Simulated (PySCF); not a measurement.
AlH6NO3, neutral, multiplicity 1. Atoms are numbered in the order given.

```xyz
11

Al     0.0000     0.0000     0.2435
O     -0.5327     1.6273     0.5119
H     -1.2525     1.8208     1.1181
O      1.6757    -0.3523     0.5119
H      2.2030     0.1743     1.1181
O     -1.1430    -1.2750     0.5119
H     -0.9506    -1.9950     1.1181
N      0.0000     0.0000    -1.7769
H      0.9425    -0.1915    -2.1225
H     -0.3054     0.9120    -2.1225
H     -0.6371    -0.7204    -2.1225
```

The structure is a stationary point at B3LYP-D3(BJ)/def2-SVP. The structure was generated by enumeration; whether it is a known compound was not checked. The values are those of a single conformer.

Level of theory: PySCF with B3LYP-D3(BJ)/def2-SVP.

Frequencies are harmonic and unscaled.

Modes within 1.5 cm⁻¹ of each other (mostly degenerate sets) share a row, with their intensities summed.

```json
[
 {"mode": "1–2", "ν (cm⁻¹)": "61", "IR (km/mol)": "68.4", "Raman (Å⁴/amu)": "0.4", "depolarisation": "0.75", "moving atoms (share of kinetic energy)": "O 51 %, H 33 %, N 15 %"},
 {"mode": "3", "ν (cm⁻¹)": "156", "IR (km/mol)": "0.1", "Raman (Å⁴/amu)": "0.0", "depolarisation": "–", "moving atoms (share of kinetic energy)": "H 98 %"},
 {"mode": "4–5", "ν (cm⁻¹)": "189", "IR (km/mol)": "111.8", "Raman (Å⁴/amu)": "1.8", "depolarisation": "0.75", "moving atoms (share of kinetic energy)": "H 62 %, O 20 %, Al 11 %"},
 {"mode": "6", "ν (cm⁻¹)": "238", "IR (km/mol)": "217.3", "Raman (Å⁴/amu)": "0.2", "depolarisation": "0.29", "moving atoms (share of kinetic energy)": "H 49 %, O 32 %, N 14 %"},
 {"mode": "7–8", "ν (cm⁻¹)": "250", "IR (km/mol)": "19.6", "Raman (Å⁴/amu)": "3.7", "depolarisation": "0.75", "moving atoms (share of kinetic energy)": "O 49 %, H 42 %"},
 {"mode": "9", "ν (cm⁻¹)": "298", "IR (km/mol)": "4.2", "Raman (Å⁴/amu)": "2.2", "depolarisation": "0.73", "moving atoms (share of kinetic energy)": "H 62 %, Al 16 %, O 14 %, N 8 %"},
 {"mode": "10", "ν (cm⁻¹)": "478", "IR (km/mol)": "45.3", "Raman (Å⁴/amu)": "1.3", "depolarisation": "0.00", "moving atoms (share of kinetic energy)": "N 42 %, Al 35 %, H 21 %"},
 {"mode": "11–12", "ν (cm⁻¹)": "602", "IR (km/mol)": "184.1", "Raman (Å⁴/amu)": "2.1", "depolarisation": "0.75", "moving atoms (share of kinetic energy)": "H 76 %, O 17 %"},
 {"mode": "13", "ν (cm⁻¹)": "615", "IR (km/mol)": "8.1", "Raman (Å⁴/amu)": "4.4", "depolarisation": "0.02", "moving atoms (share of kinetic energy)": "O 51 %, H 47 %"},
 {"mode": "14–15", "ν (cm⁻¹)": "634", "IR (km/mol)": "319.0", "Raman (Å⁴/amu)": "5.1", "depolarisation": "0.75", "moving atoms (share of kinetic energy)": "H 74 %, O 13 %, N 12 %"},
 {"mode": "16", "ν (cm⁻¹)": "696", "IR (km/mol)": "74.3", "Raman (Å⁴/amu)": "3.7", "depolarisation": "0.09", "moving atoms (share of kinetic energy)": "O 54 %, H 32 %, Al 14 %"},
 {"mode": "17–18", "ν (cm⁻¹)": "879", "IR (km/mol)": "354.1", "Raman (Å⁴/amu)": "1.5", "depolarisation": "0.75", "moving atoms (share of kinetic energy)": "Al 51 %, O 41 %, H 8 %"},
 {"mode": "19", "ν (cm⁻¹)": "1161", "IR (km/mol)": "243.4", "Raman (Å⁴/amu)": "0.2", "depolarisation": "0.13", "moving atoms (share of kinetic energy)": "H 81 %, N 19 %"},
 {"mode": "20–21", "ν (cm⁻¹)": "1615", "IR (km/mol)": "45.7", "Raman (Å⁴/amu)": "14.6", "depolarisation": "0.75", "moving atoms (share of kinetic energy)": "H 95 %"},
 {"mode": "22", "ν (cm⁻¹)": "3460", "IR (km/mol)": "15.3", "Raman (Å⁴/amu)": "87.8", "depolarisation": "0.00", "moving atoms (share of kinetic energy)": "H 98 %"},
 {"mode": "23–24", "ν (cm⁻¹)": "3589", "IR (km/mol)": "111.3", "Raman (Å⁴/amu)": "73.5", "depolarisation": "0.75", "moving atoms (share of kinetic energy)": "H 92 %, N 8 %"},
 {"mode": "25–27", "ν (cm⁻¹)": "3923", "IR (km/mol)": "144.4", "Raman (Å⁴/amu)": "295.6", "depolarisation": "0.75", "moving atoms (share of kinetic energy)": "H 94 %"}
]
```
